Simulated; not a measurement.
All-electron atom: Cm LXXXIV in [Ne] 3s2 3p1 (the NIST ground configuration). Calculated with a radial shooting solver on a logarithmic mesh with Libxc functionals: scalar-relativistic Kohn-Sham, r2SCAN, spin-polarised, spherical densities, finite nucleus; open shells are filled with parallel spins first (spin-orbit coupling, left out, can overturn this in heavy ions); meta-GGA in the generalised Kohn-Sham scheme; Fermi nuclear charge, rms radius 5.8153 fm.

Normalised radial functions P(r) = r R(r), r in bohr:

| r | 2p up | 3s down | 3p up |
|---|---|---|---|
| 0.000647 | 0.0236 | 0.5289 | 0.0139 |
| 0.0007966 | 0.0328 | 0.6036 | 0.0193 |
| 0.0009887 | 0.0462 | 0.6887 | 0.0271 |
| 0.001227 | 0.0651 | 0.7808 | 0.0382 |
| 0.001511 | 0.0903 | 0.8745 | 0.0530 |
| 0.001875 | 0.1269 | 0.9740 | 0.0743 |
| 0.002327 | 0.1778 | 1.0712 | 0.1041 |
| 0.002865 | 0.2456 | 1.1557 | 0.1436 |
| 0.003556 | 0.3421 | 1.2242 | 0.1998 |
| 0.004413 | 0.4741 | 1.2593 | 0.2762 |
| 0.005434 | 0.6448 | 1.2450 | 0.3746 |
| 0.006744 | 0.8793 | 1.1596 | 0.5086 |
| 0.00837 | 1.1844 | 0.9801 | 0.6809 |
| 0.01031 | 1.5543 | 0.6993 | 0.8857 |
| 0.01279 | 2.0203 | 0.2855 | 1.1356 |
| 0.01587 | 2.5591 | -0.2429 | 1.4088 |
| 0.01954 | 3.1160 | -0.8190 | 1.6623 |
| 0.02426 | 3.6728 | -1.3981 | 1.8585 |
| 0.0301 | 4.1144 | -1.8159 | 1.9010 |
| 0.03706 | 4.3234 | -1.8999 | 1.6991 |
| 0.046 | 4.2149 | -1.5008 | 1.1483 |
| 0.05709 | 3.7294 | -0.5525 | 0.2256 |
| 0.07029 | 2.9600 | 0.7431 | -0.9149 |
| 0.08724 | 2.0138 | 2.1183 | -2.0985 |
| 0.1083 | 1.1416 | 3.0249 | -2.9026 |
| 0.1333 | 0.5350 | 3.1133 | -3.0262 |
| 0.1654 | 0.1853 | 2.4350 | -2.4621 |
| 0.2053 | 0.0454 | 1.4226 | -1.5284 |
| 0.2528 | 0.0078 | 0.6201 | -0.7204 |
| 0.3138 | 0.0007 | 0.1784 | -0.2298 |
| 0.3894 | 0.0000 | 0.0321 | -0.0470 |

2p up: eigenvalue -28082 eV, 0 radial nodes, <r> = 0.0499 bohr, 90 % of the charge inside 0.0815 bohr. 3s down: eigenvalue -13149.5 eV, 2 radial nodes at r = 0.0144, 0.0627 bohr, <r> = 0.130 bohr, 90 % of the charge inside 0.189 bohr. 3p up: eigenvalue -11899.6 eV, 1 radial node at r = 0.0596 bohr, <r> = 0.132 bohr, 90 % of the charge inside 0.195 bohr.

The calculation behind this took 0.09 s of wall time on one thread (processor not recorded).
